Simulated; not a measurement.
Problem. These are the eigenvalues of the occupied orbitals of an atom or ion with whole-number occupations (eV). Calculated with a radial shooting solver on a logarithmic mesh with Libxc functionals: Dirac Kohn-Sham, exchange-only B88, spin-unpolarised, spherical densities, finite nucleus; Fermi nuclear charge, rms radius of each element as measured or else 0.836 A^(1/3) + 0.57 fm.

1s1/2: -118763.6
2s1/2: -22289.52
2p1/2: -21526.52
2p3/2: -17486.85
3s1/2: -5660.722
3p1/2: -5308.040
3p3/2: -4374.685
3d3/2: -3808.982
3d5/2: -3620.660
4s1/2: -1465.543
4p1/2: -1305.033
4p3/2: -1060.352
4d3/2: -802.8803
4d5/2: -758.0124
4f5/2: -419.4297
4f7/2: -407.6282
5s1/2: -341.8144
5p1/2: -278.7973
5p3/2: -220.0802
5d3/2: -127.3427
5d5/2: -118.6046
6s1/2: -67.1151
6p1/2: -48.3099
6p3/2: -37.9837
5f5/2: -22.0796
6d3/2: -16.0295
7s1/2: -14.8240
6f5/2: -2.7233

Which element is it, and in what charge state? The configuration may be excited. Open shells, if any, fill j = l - 1/2 first.

Solution. Z = 93, neptunium, charge +1: Np+ in [Hg] 5f4 6p4 6d1 7s1 6f2. The list shows which subshells hold electrons but not how many an open one holds; the 1s level, -4364.5 hartree, gives Z - s = 93.4 by -(Z - s)^2/2, which with screening and relativity narrows Z to a few neighbours, and the depths of the outer levels then fix element, charge and occupations together.

Cost: the run behind this took 0.31 s of wall time on one thread of Intel Xeon Platinum 8488C. The host was shared with other jobs.
